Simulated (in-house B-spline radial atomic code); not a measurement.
Whole-atom quantities along the 29-electron series, configuration [Ar] 3d10 4s1. Computed with a B-spline radial code for spherical atoms: non-relativistic Hartree-Fock, average of the configuration, point nuclei.

This level leaves out relativity, spin-orbit splitting included, which matters for heavy ions.

| ion | Z | E/Z² (Eh) | Σ<r²> (bohr²) | n(0)/Z³ (bohr⁻³) | Lamb diamagnetic shielding (ppm) | repulsion over attraction |
| --- | --- | --- | --- | --- | --- | --- |
| Pb53+ | 82 | -2.5844 | 0.78946 | 0.71796 | 8125.48 | 0.074104 |
| Bi54+ | 83 | ? | ? | ? | ? | ? |
| Po55+ | 84 | ? | ? | ? | ? | ? |
| At56+ | 85 | -2.599 | 0.72382 | 0.71882 | 8448.38 | 0.071683 |
| Rn57+ | 86 | -2.6037 | 0.70376 | 0.7191 | 8556.01 | 0.07091 |
| Fr58+ | 87 | -2.6083 | 0.68453 | 0.71937 | 8663.64 | 0.070153 |
| Ra59+ | 88 | -2.6128 | 0.66608 | 0.71963 | 8771.27 | 0.069412 |
| Ac60+ | 89 | -2.6171 | 0.64837 | 0.71989 | 8878.9 | 0.068686 |
| Th61+ | 90 | -2.6214 | 0.63136 | 0.72014 | 8986.53 | 0.067975 |
| Pa62+ | 91 | -2.6256 | 0.61501 | 0.72039 | 9094.16 | 0.067278 |
| U63+ | 92 | -2.6298 | 0.5993 | 0.72064 | 9201.79 | 0.066595 |
| Np64+ | 93 | -2.6338 | 0.58418 | 0.72087 | 9309.42 | 0.065926 |
| Pu65+ | 94 | ? | ? | ? | ? | ? |
| Am66+ | 95 | -2.6416 | 0.55561 | 0.72134 | 9524.67 | 0.064626 |
| Cm67+ | 96 | -2.6454 | 0.54211 | 0.72156 | 9632.29 | 0.063995 |
| Bk68+ | 97 | -2.6492 | 0.5291 | 0.72178 | 9739.92 | 0.063376 |

Fill in the row of Bi54+.

E/Z² (Eh): -2.5894; Σ<r²> (bohr²): 0.76662; n(0)/Z³ (bohr⁻³): 0.71825; Lamb diamagnetic shielding (ppm): 8233.11; repulsion over attraction: 0.073279.

Fill in the row of Po55+.

E/Z² (Eh): -2.5943; Σ<r²> (bohr²): 0.74476; n(0)/Z³ (bohr⁻³): 0.71854; Lamb diamagnetic shielding (ppm): 8340.75; repulsion over attraction: 0.072472.

Fill in the row of Pu65+.

E/Z² (Eh): -2.6377; Σ<r²> (bohr²): 0.56962; n(0)/Z³ (bohr⁻³): 0.72111; Lamb diamagnetic shielding (ppm): 9417.04; repulsion over attraction: 0.06527.

With what power of Z does the column «Σ<r²> (bohr²)» change over this range?

A fit of the logarithm of its size against log Z from Z = 82 to 97 has slope -2.38. Unscreened non-relativistic hydrogenic orbitals would give -2.

Timing: 16 timed runs behind this took 0.04 to 0.07 s of wall time each (median 0.06 s), on one thread (processor not recorded).
